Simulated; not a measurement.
**Ligand exchange: CHF3 + GeH2(CH3)I → CHF2I + GeH2(CH3)F**

Gas-phase species: CHF3 (trifluoromethane) `FC(F)F`, singlet; GeH2(CH3)I, singlet; CHF2I (difluoroiodomethane) `FC(F)I`, singlet; GeH2(CH3)F, singlet. The partners trade F for I: C–F and Ge–I bonds give way to C–I and Ge–F.

Shapes, held fixed at every level: PBE0-D4/def2-TZVP. Programs: an electronic-structure code. The zero-point and thermal change to 298 K, harmonic and unscaled (PBE0-D4/def2-TZVP), is -3.9 kJ/mol.

```csv
level,kind,ΔH(298 K) (kJ/mol),less CCSD(T)/def2-TZVPP
SPW92/def2-TZVPP,LDA,+64.7,+2.8
r2SCAN-D4/def2-TZVPP,meta-GGA,+58.8,-3.1
B3LYP-D4/def2-TZVPP,global hybrid,+54.3,-7.6
wB97M-V/def2-TZVPP,range-separated hybrid,+62.3,+0.4
MP2/def2-TZVPP,perturbation theory,+62.8,+0.9
CCSD/def2-SVP,coupled cluster or CI,+89.5,+27.6
CCSD(T)/def2-TZVPP,coupled cluster or CI,+61.9,0.0
```

The highest level, CCSD(T)/def2-TZVPP, gives ΔH(298 K) = +61.9 kJ/mol; the levels span +54.3 to +89.5. The column of differences is taken from that level and isn't an error. No measured value is set beside it here. For atoms past krypton def2 sets carry core potentials with scalar relativity. Relativity is left out for Ge. Outer-core shells of Ge, I are correlated, in sets that cover them unevenly.

Time and hardware: 28 timed runs behind this (inputs of 5 to 8 atoms) needed 0.35 to 66 s of wall time each (median 2.8 s), on 2 to 4 threads of Arm Neoverse V2 or Intel Xeon 6975P-C (where recorded). Some hosts were shared, so the times are rough. The program was a development build.
